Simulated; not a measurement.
Input (CCSD(T)/cc-pV(D+d)Z):
A basis named .json is the Basis Set Exchange file of that set.

Input:
```yaml
crystal:
  periodic: [false, false, false]
  atoms:
    - {symbol: C, position_ang: [-3.98469509, 0.71953996, -0.32290983]}
    - {symbol: C, position_ang: [-2.55189163, 1.00957825, 0.11443741]}
    - {symbol: C, position_ang: [-1.59378854, -0.14037010, -0.18327224]}
    - {symbol: C, position_ang: [-0.15706650, 0.14369192, 0.25735282]}
    - {symbol: C, position_ang: [0.76466919, -0.99207322, -0.03493546]}
    - {symbol: S, position_ang: [2.47073206, -0.96621148, 0.17126650]}
    - {symbol: C, position_ang: [2.91181306, 0.76702464, -0.12695472]}
    - {symbol: H, position_ang: [-4.64833386, 1.55696519, -0.10008016]}
    - {symbol: H, position_ang: [-4.03643909, 0.53010523, -1.39776625]}
    - {symbol: H, position_ang: [-4.37941105, -0.16289602, 0.18641443]}
    - {symbol: H, position_ang: [-2.19284735, 1.91555883, -0.38493642]}
    - {symbol: H, position_ang: [-2.53275641, 1.22612517, 1.18753103]}
    - {symbol: H, position_ang: [-1.60318050, -0.35723495, -1.25604840]}
    - {symbol: H, position_ang: [-1.95010926, -1.04784908, 0.31585161]}
    - {symbol: H, position_ang: [0.19083439, 1.05835310, -0.23437835]}
    - {symbol: H, position_ang: [-0.15516130, 0.37433961, 1.33531716]}
    - {symbol: H, position_ang: [0.36832351, -2.00000300, -0.05661498]}
    - {symbol: H, position_ang: [3.99662676, 0.82025576, -0.05306440]}
    - {symbol: H, position_ang: [2.47278769, 1.42516433, 0.62034232]}
    - {symbol: H, position_ang: [2.60371050, 1.07615108, -1.12513957]}
basis:
  gaussian:
    orbitals: cc-pV_D+d_Z.json
magnetization: {spin_polarized: true, initial_magnetization: 1}
correlation: {method: ccsd_t, electrons: outside_noble_gas}
```

Output:

```
Functional definition: HF
integrals: 0.95 GiB planned
1573 factors; integrals over basis functions are off by at most 1.2e-3 eV
0.90 GiB of device memory are held for the factors and their scratch space
mean field: 1.65 GiB planned
mean field evaluation 1: about -17200.7794 eV, gradient 2.5e1 eV
mean field evaluation 2: about -17201.0455 eV, gradient 2.5e1 eV
mean field evaluation 4: about -17205.3061 eV, gradient 3.5e0 eV
mean field evaluation 8: about -17205.4510 eV, gradient 2.8e-1 eV
mean field evaluation 16: about -17200.7771 eV, gradient 2.5e1 eV
mean field -17205.45321024 eV, -632.2887432012 hartree, gradient 1.7e-6 eV, S^2 0.768061; 0 other end points of the search recorded, 0 dependent functions left out
11 core orbitals not correlated
reference -17205.45321024 eV, -632.2887432012 hartree; 22, 21 occupied and 139, 140 virtual orbitals, 1573 factors
second order -26.51320032 eV of doubles, -0.00000000 eV of singles
coupled cluster: 7.46 GiB planned
cycle   1  -28.28971314 eV  change    -1.8e0 eV  update   1.1e-1
cycle   2  -29.07051150 eV  change   -7.8e-1 eV  update   3.5e-2
cycle   3  -29.19930216 eV  change   -1.3e-1 eV  update   1.7e-2
cycle   4  -29.20333981 eV  change   -4.0e-3 eV  update   8.1e-3
cycle   5  -29.20349328 eV  change   -1.5e-4 eV  update   4.3e-3
cycle   6  -29.20336299 eV  change    1.3e-4 eV  update   1.8e-3
cycle   7  -29.20316687 eV  change    2.0e-4 eV  update   5.9e-4
cycle   8  -29.20326675 eV  change   -1.0e-4 eV  update   2.7e-4
cycle   9  -29.20323768 eV  change    2.9e-5 eV  update   1.1e-4
cycle  10  -29.20321020 eV  change    2.7e-5 eV  update   4.6e-5
perturbative correction -0.90683611 eV, -0.0333256123 hartree
Total energy: -17235.56325655 eV, -633.3952669938 hartree
```

It need not be the lowest isomer of its formula.
